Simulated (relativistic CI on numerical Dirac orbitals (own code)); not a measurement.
**Inner-shell lines of Ac83+**

Calculated at this level of theory: Dirac-Coulomb-Breit CI, orbitals from a KLI potential per configuration, model QED (radiative potential, 1s self-energy scaled to tabulated hydrogen-like ionisation energies), valence Slater integrals scaled by 0.9 (own radial code, finite nucleus).

Configuration list: 1s2 2s2 2p2, 1s 2s2 2p3, 1s 2s2 2p2 3p, 1s 2s 2p3 3p, 1s2 2s 2p3, 1s 2s 2p4. Levels of other configurations are missing.

The table holds the strongest lines. The upper levels have an inner-shell vacancy. Auger decay, open to those above the ionisation limit, is not computed, and radiative decays to configurations outside the model are missing too. Absolute energies can be off by a few tenths of a per cent, and at this charge the scaling can make term splittings too narrow, so close lines can change order. LS names give the leading component, which can be well under half, for lower levels too. Brackets number the levels in order of energy.

```
  E (eV)                      Upper                  Lower   A (s⁻¹)  gA (s⁻¹)
 88415.8        1s 2s 2p4 5P_3 [24]   1s2 2s 2p3 3D°_3 [9]  1.66e+16  1.16e+17
 88453.4      1s 2s2 2p3 3P°_2 [16]   1s2 2s2 2p2 1D_2 [3]  1.94e+16  9.70e+16
 88455.7        1s 2s 2p4 5P_3 [24]   1s2 2s 2p3 5S°_2 [8]  2.11e+16  1.47e+17
 88467.6      1s 2s2 2p3 3P°_2 [16]   1s2 2s2 2p2 3P_1 [2]  1.94e+16  9.71e+16
 88504.1        1s 2s 2p4 3D_3 [32]  1s2 2s 2p3 3P°_2 [14]  2.56e+16  1.79e+17
 88508.9      1s 2s2 2p3 1P°_1 [17]   1s2 2s2 2p2 1D_2 [3]  3.30e+16  9.91e+16
 88509.4      1s 2s2 2p3 3D°_3 [18]   1s2 2s2 2p2 3P_2 [6]  2.59e+16  1.81e+17
 88522.5      1s 2s2 2p3 5S°_2 [19]   1s2 2s2 2p2 3P_2 [6]  2.21e+16  1.11e+17
 88560.9      1s 2s2 2p3 3S°_1 [20]   1s2 2s2 2p2 3P_2 [6]  2.65e+16  7.96e+16
 91821.2        1s 2s 2p4 5P_3 [24]   1s2 2s 2p3 3P°_2 [4]  1.14e+16  7.95e+16
 91915.4        1s 2s 2p4 1P_1 [27]   1s2 2s 2p3 1P°_1 [5]  5.49e+16  1.65e+17
 91916.7      1s 2s2 2p3 1P°_1 [17]   1s2 2s2 2p2 3P_0 [1]  4.34e+16  1.30e+17
 91935.0        1s 2s 2p4 3P_2 [25]   1s2 2s 2p3 3P°_2 [4]  5.08e+16  2.54e+17
 91952.1      1s 2s2 2p3 3D°_3 [18]   1s2 2s2 2p2 1D_2 [3]  1.10e+16  7.73e+16
 91965.1      1s 2s2 2p3 5S°_2 [19]   1s2 2s2 2p2 1D_2 [3]  2.05e+16  1.03e+17
 91978.0        1s 2s 2p4 3S_1 [26]   1s2 2s 2p3 3P°_2 [4]  2.72e+16  8.17e+16
 91987.4        1s 2s 2p4 3D_3 [32]   1s2 2s 2p3 3D°_3 [9]  2.96e+16  2.07e+17
 92014.8        1s 2s 2p4 3P_2 [28]   1s2 2s 2p3 1P°_1 [5]  1.44e+16  7.19e+16
 92017.7      1s 2s2 2p3 3S°_1 [20]   1s2 2s2 2p2 3P_1 [2]  5.42e+16  1.62e+17
 92034.0        1s 2s 2p4 3D_1 [37]  1s2 2s 2p3 1D°_2 [12]  4.89e+16  1.47e+17
 92035.5        1s 2s 2p4 5P_2 [33]   1s2 2s 2p3 5S°_2 [8]  2.30e+16  1.15e+17
 92051.0      1s 2s2 2p3 3P°_1 [21]   1s2 2s2 2p2 1D_2 [3]  2.73e+16  8.19e+16
 92084.5      1s 2s2 2p3 3D°_2 [22]   1s2 2s2 2p2 1D_2 [3]  3.91e+16  1.96e+17
 92097.8        1s 2s 2p4 3D_2 [35]   1s2 2s 2p3 3D°_3 [9]  3.32e+16  1.66e+17
 92098.6      1s 2s2 2p3 3D°_2 [22]   1s2 2s2 2p2 3P_1 [2]  1.39e+16  6.93e+16
 92112.4        1s 2s 2p4 5P_1 [34]   1s2 2s 2p3 5S°_2 [8]  4.73e+16  1.42e+17
 92140.1      1s 2s2 2p3 3P°_2 [30]   1s2 2s2 2p2 3P_2 [6]  3.31e+16  1.65e+17
 92168.1        1s 2s 2p4 1D_2 [38]  1s2 2s 2p3 1D°_2 [12]  2.61e+16  1.30e+17
 92179.2        1s 2s 2p4 5P_1 [40]  1s2 2s 2p3 3P°_2 [14]  5.44e+16  1.63e+17
 92195.3      1s 2s2 2p3 1P°_1 [31]   1s2 2s2 2p2 3P_2 [6]  5.43e+16  1.63e+17
105253.5   1s 2s2 2p2 3p 3D°_3 [90]   1s2 2s2 2p2 3P_2 [6]  5.60e+15  3.92e+16
106153.7   1s 2s2 2p2 3p 3P°_2 [68]   1s2 2s2 2p2 3P_1 [2]  8.79e+15  4.39e+16
106227.3   1s 2s2 2p2 3p 3F°_3 [72]   1s2 2s2 2p2 1D_2 [3]  6.78e+15  4.74e+16
106318.9  1s 2s2 2p2 3p 3P°_2 [121]   1s2 2s2 2p2 3P_2 [6]  1.17e+16  5.87e+16
106341.5  1s 2s2 2p2 3p 3D°_3 [123]   1s2 2s2 2p2 3P_2 [6]  8.29e+15  5.80e+16
```

Time and hardware: the calculation behind this took 0.47 s of wall time on one thread (processor not recorded).
